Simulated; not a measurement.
Someone meant to run HF/cc-pVDZ run with an electronic-structure code on CH₂N (SMILES C#[NH+]), charge +1, singlet, geometry from GFN2-xTB.

The program was given this input:
Input:
```yaml
crystal:
  periodic: [true, true, true]
  atoms:
    - {symbol: C, position_ang: [-0.00000000, -0.00000000, -0.60033820]}
    - {symbol: N, position_ang: [0.00000000, 0.00000000, 0.53266727]}
    - {symbol: H, position_ang: [-0.00000000, -0.00000000, -1.67488159]}
    - {symbol: H, position_ang: [0.00000000, 0.00000000, 1.54823991]}
basis:
  gaussian:
    orbitals: cc-pVDZ
hamiltonian:
  xc: hf
total_charge: 1
```

What the program printed (banner, timings and long lists left out):

```
Error: YAML parse error: error: line 2 column 3: crystal: missing field `lattice` (a structure is typed as `lattice` and `atoms`, a molecule's as `atoms` in Å alone, or read from a run's directory, `checkpoint`)
 --> <input>:2:3
  |
1 | crystal:
2 |   periodic: [true, true, true]
  |   ^ crystal: missing field `lattice` (a structure is typed as `lattice` and `atoms`, a molecule's as `atoms` in Å alone, or read from a run's directory, `checkpoint`)
3 |   atoms:
4 |     - {symbol: C, position_ang: [-0.00000000, -0.00000000, -0.60033…
  |
```

Question: What went wrong, and how is it mended?

Answer: periodic was left true beside a Gaussian basis. The program stops before any SCF cycle: `Error: YAML parse error: error: line 2 column 3: crystal: missing field 'lattice' (a structure is typed as 'lattice' and 'atoms', a molecule's as 'atoms' in Å alone, or read from a run's directory, 'checkpoint')`. Mend: periodic: [false, false, false].
```diff
 crystal:
-  periodic: [true, true, true]
+  periodic: [false, false, false]
   atoms:
```
The mended run converges to -93.16831 Eh.
